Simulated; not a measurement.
The nuclear charge of the californium ion Cf+ is varied continuously with 97 electrons held in [Rn] 5f10 7s1. All-electron calculation, scalar-relativistic Kohn-Sham, r2SCAN, spin-unpolarised, spherical densities, finite nucleus; meta-GGA in the generalised Kohn-Sham scheme; Fermi nuclear charge, rms radius 5.84 fm (estimated from 0.836 A^(1/3) + 0.57 fm). Program: a radial shooting solver on a logarithmic mesh with Libxc functionals. By the Hellmann-Feynman theorem dE/dZ = E(electron-nucleus)/Z, the electronic potential at the nucleus (averaged over a nucleus of fixed radius). The scalar-relativistic energy here is not variational (the density holds large components alone), so the two differ by a part that grows with Z.

| Z | E (hartree) | E(electron-nucleus)/Z (hartree) | HOMO | e(HOMO) (eV) | <r> HOMO (bohr) |
|---|---|---|---|---|---|
| 97.1 | -32137.3976 | -846.263 | 5f | -0.639 | 1.342 |
| 97.2 | -32223.3346 | -847.811 | 5f | -1.513 | 1.315 |
| 97.3 | -32309.4317 | -849.358 | 5f | -2.476 | 1.293 |
| 97.4 | -32395.6889 | -850.906 | 5f | -3.508 | 1.273 |
| 97.5 | -32482.1062 | -852.453 | 5f | -4.597 | 1.256 |
| 97.6 | -32568.6837 | -854.002 | 5f | -5.735 | 1.241 |
| 97.7 | -32655.4216 | -855.552 | 5f | -6.917 | 1.226 |
| 97.8 | -32742.3200 | -857.103 | 7s | -7.733 | 3.774 |
| 97.9 | -32829.3791 | -858.656 | 7s | -8.427 | 3.710 |
| 98 | -32916.5990 | -860.210 | 7s | -9.138 | 3.650 |
| 98.1 | -33003.9799 | -861.765 | 7s | -9.865 | 3.593 |
| 98.2 | -33091.5220 | -863.322 | 7s | -10.607 | 3.538 |
| 98.3 | -33179.2254 | -864.882 | 7s | -11.364 | 3.487 |
| 98.4 | -33267.0904 | -866.442 | 7s | -12.135 | 3.438 |
| 98.5 | -33355.1173 | -868.005 | 7s | -12.920 | 3.391 |
| 98.6 | -33443.3061 | -869.569 | 7s | -13.719 | 3.346 |
| 98.7 | -33531.6571 | -871.136 | 7s | -14.531 | 3.303 |
| 98.8 | -33620.1705 | -872.704 | 7s | -15.356 | 3.262 |
| 98.9 | -33708.8466 | -874.275 | 7s | -16.194 | 3.223 |
| 99 | -33797.6855 | -875.847 | 7s | -17.045 | 3.185 |

The central difference of E at Z = 98 is -873.004 hartree, to compare with the third column; the second derivative is -16.1 hartree. No converged solution with all levels bound was reached at Z = 97.

Run times: 21 timed runs behind this (1 unconverged or failed) lasted 0.2 to 1.3 s of wall time each (median 0.22 s), on one thread (processor not recorded).
